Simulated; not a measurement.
Results of a calculation; reference values are marked as such.
Task: U+, 91 electrons, occupied as [Rn] 5f3 7s1 6f1 (not the ground configuration). Code: a radial shooting solver on a logarithmic mesh with Libxc functionals. Model: Dirac Kohn-Sham, PBEsol, spin-unpolarised, spherical densities, finite nucleus; open shells fill j = l - 1/2 first; Fermi nuclear charge, rms radius 5.8571 fm. Some entries of the table are withheld. Estimate them.

orbital  occ.  eigenvalue (hartree)  <1/r> (bohr^-1)  <r> (bohr)
1s1/2       2             -4248.928            122.4     0.01366
2s1/2       2             -793.9431            30.95     0.05657
2p1/2       2                   (1)            30.94     0.04577
2p3/2       4                   (2)            22.79     0.05600
3s1/2       2             -200.6989            11.27      0.1473
3p1/2       2             -188.0178            11.18      0.1383
3p3/2       4             -155.6381            9.028      0.1567
3d3/2       4             -135.2154            8.933      0.1351
3d5/2       6             -128.6410            8.497      0.1405
4s1/2       2             -51.40161            4.830      0.3202
4p1/2       2                   (3)            4.724      0.3184
4p3/2       4                   (4)            3.981      0.3550
4d3/2       4             -27.95916            3.802      0.3517
4d5/2       6             -26.40521            3.649      0.3627
4f5/2       6             -14.24854            3.382         (5)
4f7/2       8             -13.84374            3.325         (6)
5s1/2       2                   (7)            2.143      0.6681
5p1/2       2              -9.47777            2.032      0.6949
5p3/2       4              -7.47797            1.757      0.7743
5d3/2       4              -4.18564            1.533      0.8687
5d5/2       6              -3.88942            1.476      0.8970
6s1/2       2              -2.14533           0.9042       1.473
6p1/2       2                   (8)           0.8025       1.641
6p3/2       4                   (9)           0.6909       1.865
5f5/2       3              -0.52763           0.9351       1.428
5f7/2       0              -0.49626           0.9107       1.468
7s1/2       1              -0.44592           0.3580       3.544
6d3/2       0              -0.44021             (10)       2.669
6d5/2       0              -0.41413             (11)       2.780
7p1/2       0              -0.30804           0.2957       4.267
7p3/2       0              -0.26377           0.2596       4.831
6f5/2       1              -0.09250           0.1462       8.158
6f7/2       0              -0.09201           0.1455       8.213

Result: 
(1) 2p1/2 eigenvalue (hartree): -766.4915
(2) 2p3/2 eigenvalue (hartree): -625.9362
(3) 4p1/2 eigenvalue (hartree): -45.65242
(4) 4p3/2 eigenvalue (hartree): -37.20791
(5) 4f5/2 <r> (bohr): 0.3521
(6) 4f7/2 <r> (bohr): 0.3575
(7) 5s1/2 eigenvalue (hartree): -11.71592
(8) 6p1/2 eigenvalue (hartree): -1.49614
(9) 6p3/2 eigenvalue (hartree): -1.16396
(10) 6d3/2 <1/r> (bohr^-1): 0.4763
(11) 6d5/2 <1/r> (bohr^-1): 0.4561

Time and hardware: the run behind this took 0.27 s on one thread of Intel Xeon Platinum 8488C. The host was shared with other jobs.
